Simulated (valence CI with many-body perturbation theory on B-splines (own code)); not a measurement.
Level structure of Ra23+

Computed by configuration interaction combined with many-body perturbation theory (CI+MBPT): five valence electrons over a frozen Dirac-Fock core [Kr] 4d10 4f14, radial functions for each j: 9 s, 9 p, 8 d, 6 f, 3 g, 1 h, with the one-electron correlation potential Σ1 (screened to all orders), the two-electron term Σ2, the three-electron term Σ3, Breit, model QED; selected single and double excitations, second order for the rest, scaled by the run's own slope (own B-spline code, finite nucleus).

No measured levels were compared; by estimate levels hold to about 250 cm⁻¹ or 0.2 % of their energy and the worst to 1 %, as in measured heavy ions of charge 2 to 7; those with d or f electrons hold less well. The list stops below the first excitations out of the core.

Levels 1 to 8 of 8, with energies above the lowest level, (5s^2 5p1/2^2 5p3/2) J=3/2. "Leading %" is the weight of the configuration and term that name the level; weights of strongly mixed levels are sums over their largest components and can fall short, so below about 35 % the name and the second component can differ from the true leading terms, or belong to a minority configuration. In the jj column 3d3/2^4 stands for four electrons in 3d with j = 3/2.

| No. | Configuration | Term | J | E (cm⁻¹) | Leading % | Second component | Leading jj |
| --- | --- | --- | --- | --- | --- | --- | --- |
| 1 | 5s2.5p3 | 2P° | 3/2 | 0 | 46 | 27 % 5s2.5p3 4S° | 5s^2 5p1/2^2 5p3/2 (99 %) |
| 2 | 5s2.5p3 | 4S° | 3/2 | 371140 | 54 | 45 % 5s2.5p3 2D° | 5s^2 5p1/2 5p3/2^2 (99 %) |
| 3 | 5s2.5p3 | 2D° | 5/2 | 395390 | 99 |  | 5s^2 5p1/2 5p3/2^2 (99 %) |
| 4 | 5s2.5p3 | 2P° | 1/2 | 426140 | 99 |  | 5s^2 5p1/2 5p3/2^2 (99 %) |
| 5 | 5s2.5p2.5d | 2D | 3/2 | 730780 | 37 | 34 % 5s2.5p2.5d 4F | 5s^2 5p1/2^2 5d3/2 (96 %) |
| 6 | 5s2.5p3 | 2P° | 3/2 | 802110 | 52 | 28 % 5s2.5p3 2D° | 5s^2 5p3/2^3 (98 %) |
| 7 | 5s.5p4 | 4P | 5/2 | 806020 | 33 | 15 % 5s2.5p2.5d 2D | 5s^2 5p1/2^2 5d5/2 (52 %) |
| 8 | 5s.5p4 | 4P | 5/2 | 862530 | 38 | 13 % 5s.5p4 2D | 5s 5p1/2^2 5p3/2^2 (51 %) |

The ionisation energy to 5s2.5p2 3P_0 of the next ion comes out as 640.69 eV (NIST: 660 ± 30 eV (theoretical)). All 8 levels together are meant to be complete up to 885650 cm⁻¹.

Time and hardware: the run behind this needed 99 s of wall time on one thread of Arm Neoverse V2. The host was shared with other jobs, which can slow a run.
